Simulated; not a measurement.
Reactions of `[NH2][GaH][SiH2]O`.

Program: an electronic-structure code. Geometries: PBE0-D4/def2-TZVP. ΔE: electronic, gas phase. CCSD(T)/CBS is the MP2 limit (def2-TZVPP, def2-QZVPP) plus CCSD(T) − MP2 in def2-TZVPP, frozen cores. This one scheme is used for every species. Functionals use def2-TZVPP. B3LYP here is the variant with VWN-RPA as its local correlation; programs differ in this. For Ga outer-core shells are correlated without core-valence functions, which leaves a few kJ/mol of doubt a bond. Scalar relativity is left out up to krypton. One conformer a species, not always the lowest.

```json
{"reaction": "`[NH2][GaH][SiH2]O` + `C=C(O)[SiH3]` → `O[SiH2][GaH][SiH3]` + `C=C(N)O`", "r2SCAN-D4 (eV)": "0.41", "B3LYP-D4 (eV)": "0.47", "MP2/CBS(def2) (eV)": "0.68"}
{"reaction": "`[NH2][GaH][SiH2]O` + `N[Si](O)(Cl)Cl` → `O[SiH2]N[Si](O)(Cl)Cl` + `[NH2][GaH2]`", "r2SCAN-D4 (eV)": "-0.73", "B3LYP-D4 (eV)": "-0.74", "MP2/CBS(def2) (eV)": "-0.80"}
{"reaction": "`[NH2][GaH][SiH2]O` + `CCCCCCCC=O` → `[NH2][GaH][SiH2]C=O` + `CCCCCCCO`", "r2SCAN-D4 (eV)": "1.72", "B3LYP-D4 (eV)": "1.71", "MP2/CBS(def2) (eV)": "1.88"}
{"reaction": "`[NH2][GaH][SiH2]O` + `C[SiH](O)O[SiH2]O` → `[NH2][GaH][O][SiH2]O` + `C[SiH](O)[SiH2]O`", "r2SCAN-D4 (eV)": "0.75", "B3LYP-D4 (eV)": "0.76", "MP2/CBS(def2) (eV)": "0.77"}
{"reaction": "`[NH2][GaH][SiH2]O` + `CC(O)F` → `CC(F)[O][GaH][NH2]` + `O[SiH3]`", "r2SCAN-D4 (eV)": "-0.56", "B3LYP-D4 (eV)": "-0.56", "MP2/CBS(def2) (eV)": "-0.65"}
{"reaction": "`[NH2][GaH][SiH2]O` + `[CH3][AlH][OH]` → `[CH3][AlH][O][SiH2]O` + `[NH2][GaH2]`", "r2SCAN-D4 (eV)": "-1.30", "B3LYP-D4 (eV)": "-1.31", "MP2/CBS(def2) (eV)": "-1.36"}
{"reaction": "`[NH2][GaH][SiH2]O` + CH₄ → `[CH3][GaH][NH2]` + `O[SiH3]`", "r2SCAN-D4 (eV)": "0.30", "B3LYP-D4 (eV)": "0.31", "MP2/CBS(def2) (eV)": "0.16"}
{"reaction": "`[NH2][GaH][SiH2]O` + `CC(F)OC=N` → `CC(F)[O][GaH][NH2]` + `N=C[SiH2]O`", "r2SCAN-D4 (eV)": "-0.60", "B3LYP-D4 (eV)": "-0.64", "MP2/CBS(def2) (eV)": "-0.80"}
{"reaction": "`[NH2][GaH][SiH2]O` + `O[SiH2][SiH2]F` → `O[SiH2][SiH2][SiH2]F` + `[NH2][GaH][OH]`", "r2SCAN-D4 (eV)": "0.19", "B3LYP-D4 (eV)": "0.27", "MP2/CBS(def2) (eV)": "0.22"}
{"reaction": "`[NH2][GaH][SiH2]O` + `O=CO` → `[NH2][GaH][CH]=O` + `O[SiH2]O`", "r2SCAN-D4 (eV)": "-0.35", "B3LYP-D4 (eV)": "-0.41", "MP2/CBS(def2) (eV)": "-0.57"}
```

Problem. Give the CCSD(T)/CBS values in the same order. (Estimate.)

Solution. The program gave: 0.61, -0.74, 1.78, 0.77, -0.58, -1.31, 0.22, -0.74, 0.23, -0.52 eV.

Largest T1 diagnostic: 0.016, for `O=CO`.

Wall-clock times of runs on species here (5 to 25 atoms): PBE0-D4/def2-TZVPP single point (28 runs), 0.25 to 10 s each on 2 to 4 threads, plus one NVIDIA H100 GPU for 5 of the runs; B3LYP-D4/def2-TZVPP single point (28 runs), 0.4 to 11 s each on 2 to 4 threads, plus one NVIDIA H100 GPU for 5 of the runs; PBE0-D4/def2-TZVP relaxation (28 runs), 0.85 s to 3.7 min each on 2 to 4 threads, plus one NVIDIA H100 GPU for 6 of the runs; PBE0-D4/def2-TZVP vibrational analysis (15 runs), 1.7 s to 3.9 min each on 2 to 4 threads, plus one NVIDIA H100 GPU for one of the runs. They ran on various AMD EPYC, Arm Neoverse and Intel Xeon processors (where recorded). Some hosts and some GPUs were shared, so the times are rough. The program was a development build.
